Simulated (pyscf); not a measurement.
# `[CH3][O][HfH]=[O]`, singlet

Gas-phase minimum from PySCF at ωB97X-D3(BJ)/def2-SVP, one conformer. H₃C–O–HfH=O lies 19.7 kcal/mol over its isomer H₃C–Hf(=O)–OH (electronic energy, ωB97M-D3(BJ)/def2-TZVP). 

SMILES: C[O][HfH]=[O]
```xyz
8

C     -0.8574    -0.0590    -1.8132
O     -1.1452     0.7639    -0.7150
Hf    -0.5817     2.3066     0.3114
O      0.9717     2.8588    -0.2946
H     -1.6270     0.0614    -2.5946
H      0.1265     0.1875    -2.2507
H     -0.8476    -1.1190    -1.5048
H     -1.8013     3.7096     0.0609
```

Bonded distances (Å): C1–O2 1.402, C1–H5 1.103, C1–H6 1.105, C1–H7 1.104, O2–Hf3 1.937, Hf3–O4 1.757, Hf3–H8 1.876. Angles (°): O2–C1–H5 110.3, O2–C1–H6 111.2, O2–C1–H7 110.3, H5–C1–H6 108.4, H5–C1–H7 108.0, H6–C1–H7 108.5, C1–O2–Hf3 145.4, O2–Hf3–O4 109.0, O2–Hf3–H8 109.6, O4–Hf3–H8 107.1.

Properties at ωB97X-D3(BJ)/def2-SVP:

```json
{
  "harmonic_wavenumbers_unscaled": "72, 89, 169, 267, 352, 518, 588, 951, 1184, 1189, 1218, 1479, 1482, 1486, 1680, 3034, 3125, 3132 cm⁻¹",
  "zero_point_energy": "31.5 kcal/mol",
  "rotational_symmetry_number": "1",
  "Entropy of this conformer at 298 K and 1 atm, rigid rotor and harmonic oscillator, modes under 100 cm⁻¹ raised to 100": "342.8 J/(mol K)",
  "dipole_moment": "5.28 D"
}
```

Single-point totals, which compare only within one level (frozen core for MP2 and CC):

| level | total energy (hartree) |
|---|---|
| ωB97X-D3(BJ)/def2-TZVP | -239.18973 |
| PBE/def2-TZVP | -238.93362 |
| r²SCAN/def2-TZVP | -239.04493 |
| B3LYP-D3(BJ)/def2-TZVP | -239.15210 |
| PBE0-D3(BJ)/def2-TZVP | -238.89567 |
| M06-2X/def2-TZVP | -238.93830 |
| ωB97M-D3(BJ)/def2-TZVP | -239.12094 |
| HF/def2-TZVPP | -237.53131 |
| MP2/def2-TZVPP | -238.51998 |
| CCSD/def2-TZVPP | -238.51813 |
| CCSD(T)/def2-TZVPP | -238.56308 |

Soft torsions are taken as harmonic, which can shift the entropy by several J/(mol K). The CCSD(T) − MP2 part came from the unnamed code, without density fitting, on the same reference. The frozen core leaves the outer d or s,p core shells of the metals and heavy elements correlated in the MP2 and CC values, and def2-TZVPP describes them poorly, so these totals are far from the basis limit. Elements past Kr carry the def2 core potentials, without spin-orbit coupling.
